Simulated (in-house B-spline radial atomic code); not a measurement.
Orbital energies and mean radii along the 9-electron series, configuration [He] 2s2 2p5. The effective charge is n√(-2ε), a non-relativistic measure. Computed with an all-electron radial atomic-structure program (B-spline basis): Dirac-Hartree-Fock, average of the configuration, finite nuclei.

| ion | Z | energy of 2s1/2 (Eh) | mean radius of 2s1/2 (bohr) | energy of 2p3/2 (Eh) | mean radius of 2p3/2 (bohr) | energy of 2p1/2 (Eh) | mean radius of 2p1/2 (bohr) | effective charge of 2s1/2 |
| --- | --- | --- | --- | --- | --- | --- | --- | --- |
| Au70+ | 79 | -766.08 | 0.069022 | -677.93 | 0.064761 | -748.67 | 0.056722 | 78.286 |
| Hg71+ | 80 | -789.73 | 0.067851 | -696.93 | 0.063858 | -771.96 | 0.0557 | 79.485 |
| Tl72+ | 81 | -813.89 | 0.066706 | -716.21 | 0.062977 | -795.74 | 0.054699 | 80.691 |
| Pb73+ | 82 | ? | ? | ? | ? | ? | ? | ? |
| Bi74+ | 83 | ? | ? | ? | ? | ? | ? | ? |
| Po75+ | 84 | -889.45 | 0.063414 | -775.69 | 0.060464 | -870.17 | 0.051818 | 84.354 |

Task: Fill in the row of Pb73+.

Result: energy of 2s1/2 (Eh): -838.55; mean radius of 2s1/2 (bohr): 0.065586; energy of 2p3/2 (Eh): -735.76; mean radius of 2p3/2 (bohr): 0.062119; energy of 2p1/2 (Eh): -820.03; mean radius of 2p1/2 (bohr): 0.053719; effective charge of 2s1/2: 81.905.

Task: Fill in the row of Bi74+.

Result: energy of 2s1/2 (Eh): -863.74; mean radius of 2s1/2 (bohr): 0.064488; energy of 2p3/2 (Eh): -755.59; mean radius of 2p3/2 (bohr): 0.061281; energy of 2p1/2 (Eh): -844.84; mean radius of 2p1/2 (bohr): 0.052759; effective charge of 2s1/2: 83.126.

Task: How does the screening of 2s1/2 change?

Result: Z less the effective charge goes from 0.71 at Z = 79 to -0.35 at Z = 84; as the effective charge is taken from the energy by the non-relativistic formula, relativistic binding enters this too.

Cost: 6 timed runs behind this took 0.27 to 0.69 s of wall time each (median 0.42 s), on one thread (processor not recorded).
